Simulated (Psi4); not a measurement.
Intended: C3H7O2, charge -1, singlet, geometry from GFN2-xTB (a state made from the parent by changing its charge) (a gas-phase anion, which may not be bound at this level), MP2/STO-3G (Psi4).

Here is a job for Psi4.
```
memory 2 GB

molecule {
-1 1
C     1.97773645    0.37732039    0.06576678
O     1.17788326   -0.60494902
C    -0.19546229   -0.21479237   -0.66583173
C    -1.02995615    0.04689024    0.64236821
O    -2.29363174    0.24498665    0.40611482
H     1.89310648    1.33391365   -0.47278045
H     1.71951790    0.55392028    1.11650170
H     3.01068901    0.02232612    0.00599687
H    -0.66224896   -1.04470813   -1.20093556
H    -0.24875420    0.68322052   -1.30180775
H    -0.79392121   -0.85256159    1.31869963
H    -0.50630936    0.92707848    1.17105472
}

set {
  basis sto-3g
}

energy('mp2')
print_variables()
```

The log (banner, timings and long lists left out):

```
Traceback (most recent call last):
  File "psi4", line 375, in <module>
  File "<string>", line 15, in <module>
  File "site-packages/psi4/driver/molutil.py", line 285, in geometry
  File "site-packages/qcelemental/molparse/from_string.py", line 263, in from_string
  File "site-packages/qcelemental/molparse/from_string.py", line 237, in from_string
  File "site-packages/qcelemental/molparse/from_string.py", line 218, in parse_as_psi4_ish

qcelemental.exceptions.MoleculeFormatError: Unprocessable Molecule remnants under [psi4, xyz, xyz+, psi4+]:
O     1.17788326   -0.60494902

Printing out the relevant lines from the Psithon --> Python processed input file:
    from psi4.driver.wrapper_database import database, db, DB_RGT, DB_RXN
    from psi4.driver.wrapper_autofrag import auto_fragments
    psi4_io = core.IOManager.shared_object()
    core.set_memory_bytes(2000000000)

--> geometry("""
    -1 1
    C     1.97773645    0.37732039    0.06576678
    O     1.17788326   -0.60494902
    C    -0.19546229   -0.21479237   -0.66583173
    C    -1.02995615    0.04689024    0.64236821

!------------------------------------------------------------------!
!                                                                  !
!  Unprocessable Molecule remnants under [psi4, xyz, xyz+, psi4+]: !
! O     1.17788326   -0.60494902                                   !
!                                                                  !
!------------------------------------------------------------------!
```

Task: Find the mistake and give the fix.

Result: The z coordinate of atom 2 was lost. The program stops before any SCF cycle: `qcelemental.exceptions.MoleculeFormatError: Unprocessable Molecule remnants under [psi4, xyz, xyz+, psi4+]:`. Mend: give three coordinates.
```diff
-O     1.17788326   -0.60494902
+O     1.17788326   -0.60494902   -0.51743340
```
The mended run converges to -263.92981 Eh.
